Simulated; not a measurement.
Reactions of C2H6S2 (`SCCS`).

Isolated molecules relaxed with PBE0-D4/def2-TZVP; ΔE leaves out vibrations. CCSD(T)/CBS adds triple-zeta CCSD(T) − MP2 to the extrapolated MP2 energy (def2 sets, frozen cores). This one scheme is used for every species. DFT in def2-TZVPP. Each species was taken in one conformer, which may not be the lowest.

```csv
reaction,MP2/CBS(def2) (eV),PBE-D4 (eV),CCSD(T)/CBS(def2) (eV)
`SCCS` + `C#CO` → `C#COCCS` + H₂S,0.29,0.26,0.23
`SCCS` + `BCl` → `SCBCl` + CH₃SH,-0.35,-0.41,-0.37
`SCCS` + `OBCl` → `SCOBCl` + CH₃SH,0.69,0.56,0.61
`SCCS` + H₂ → `CCS` + H₂S,-0.61,-0.63,-0.68
`SCCS` + `OBF` → `FBOCS` + CH₃SH,0.69,0.54,0.61
`SCCS` + `O[SiH3]` → `[SiH3]OCCS` + H₂S,0.46,0.38,0.37
```

Largest T1 diagnostic: 0.013, for `C#CO`.

Wall times of runs on species here: PBE0-D4/def2-TZVP vibrational analysis (12 runs), 0.15 s to 5.4 min each. They ran on 2 to 4 threads of various Arm Neoverse and Intel Xeon processors (where recorded). Some shared hosts; development build.
